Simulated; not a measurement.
Consider the ligand exchange at a P–S bond: `PS` + `C1N[SiH2]1` → `PN1C[SiH2]1` + H₂S.

Calculated with an electronic-structure code (gas phase, PBE0-D4/def2-TZVP geometries, no zero-point term in ΔE). CBS: MP2 limit from def2 TZ/QZ plus the TZ coupled-cluster correction, frozen cores. This one scheme is used for every species. Functionals use def2-TZVPP. B3LYP here is the variant with VWN-RPA as its local correlation; programs differ in this. One conformer a species, not always the lowest.

```tsv
level	ΔE (kJ/mol)
B3LYP-D4	5.0
ωB97M-V	7.4
B2PLYP	7.4
revPBE	22.9
CAM-B3LYP	4.8
MP2/def2-SVP	-8.7
CCSD/def2-SVP	-6.3
SCS-MP2/def2-QZVPP	3.3
```

(1) What does CCSD(T)/CBS give? (An estimate is asked.)

Largest T1 diagnostic among the species: 0.013.

Answers

(1) The program gave: +8.3 kJ/mol. The listed levels differ from it by -3.3, -0.9, -0.9, 14.6, -3.5, -17.0, -14.6, -5.0 kJ/mol.

The D4 term adds −6.1 kJ/mol with B3LYP and −3.6 kJ/mol with PBE0; it sums over pairs of atoms, weighted by their polarisabilities, and B3LYP, whose exchange is more repulsive, gets the larger term. Leaving LDA and LC-ωPBE aside and taking each functional with its dispersion term where it has one, the values, not all of them listed here, spread over 16.0 kJ/mol, from BHLYP-D4 to PBE-D4. LDA lies −8.7 kJ/mol from PBE without D4.

CCSD(T)/CBS has its own doubt, a few kJ/mol and more with outer-core shells, so smaller differences from it don't rank the levels.

Wall times of runs on species here (3 to 10 atoms): CCSD(T)/def2-SVP single point (4 runs), 0.15 to 4 s each; B3LYP-D4/def2-TZVPP single point (4 runs), 0.25 to 7 s each; PBE0-D4/def2-TZVP relaxation (4 runs), 0.6 to 45 s each; PBE0-D4/def2-TZVP vibrational analysis (4 runs), 2.9 s to 3.1 min each. They ran on 2 threads of Arm Neoverse V1 (where recorded). Some hosts were shared with other jobs. The program was a development build.
